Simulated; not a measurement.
One change: `N[SiH2]C(O)=[Se]` becomes `NC(O)=[Se]`.

PBE0-D4/def2-TZVP geometries, multiplicity 1. Each molecule was computed in one conformer, which needn't be the lowest.

Scalar relativity is left out up to krypton. Spin–orbit coupling is left out; it splits and shifts lone-pair levels of the heavy atoms by tenths of an eV.

```json
{"property": "HOMO–LUMO gap (B3LYP/def2-TZVPP) / eV", "`N[SiH2]C(O)=[Se]`": "4.04"}
{"property": "HOMO energy (PBE0/def2-TZVPP) / eV", "`N[SiH2]C(O)=[Se]`": "-6.57"}
{"property": "HOMO energy (B3LYP/def2-TZVPP) / eV", "`N[SiH2]C(O)=[Se]`": "-6.34"}
{"property": "LUMO energy (B3LYP/def2-TZVPP) / eV", "`N[SiH2]C(O)=[Se]`": "-2.30"}
{"property": "LUMO energy (ωB97M-V/def2-TZVPP) / eV", "`N[SiH2]C(O)=[Se]`": "-0.02"}
{"property": "LUMO energy (PBE0/def2-TZVPP) / eV", "`N[SiH2]C(O)=[Se]`": "-2.12"}
```

Problem. Give the same properties after the change, and the shifts. (Best estimate.)

Solution. The calculation gave: 
```csv
property,`NC(O)=[Se]`,shift
HOMO–LUMO gap (B3LYP/def2-TZVPP) / eV,5.11,1.07
HOMO energy (PBE0/def2-TZVPP) / eV,-6.13,0.44
HOMO energy (B3LYP/def2-TZVPP) / eV,-5.90,0.44
LUMO energy (B3LYP/def2-TZVPP) / eV,-0.79,1.51
LUMO energy (ωB97M-V/def2-TZVPP) / eV,1.59,1.61
LUMO energy (PBE0/def2-TZVPP) / eV,-0.57,1.55
```

With PBE0 the HOMO rises by 0.44 eV and the LUMO rises by 1.55 eV, so the gap widens by about 1.11 eV. PBE moves the HOMO by 0.47 eV and ωB97M-V by 0.41 eV. The zero-point energy changes by -40.2 kJ/mol with -9 modes.

Positive LUMOs are unbound, so they and the gaps depend on the basis.

B3LYP here is the variant with VWN-RPA as its local correlation; programs differ in this.

Wall times of runs on species here (7 to 10 atoms): PBE0-D4/def2-TZVPP single point (2 runs), 3.1 to 3.9 s each; B97M-V/def2-TZVPP single point (2 runs), 9.5 to 11 s each; wB97M-V/def2-TZVPP single point (2 runs), 13 to 15 s each; PBE0-D4/def2-TZVP relaxation (2 runs), 27 to 81 s each; PBE0-D4/def2-TZVP vibrational analysis (2 runs), 1.8 to 3 min each. They ran on 2 to 4 threads of Arm Neoverse V1. The hosts were shared, and the program was a development build.
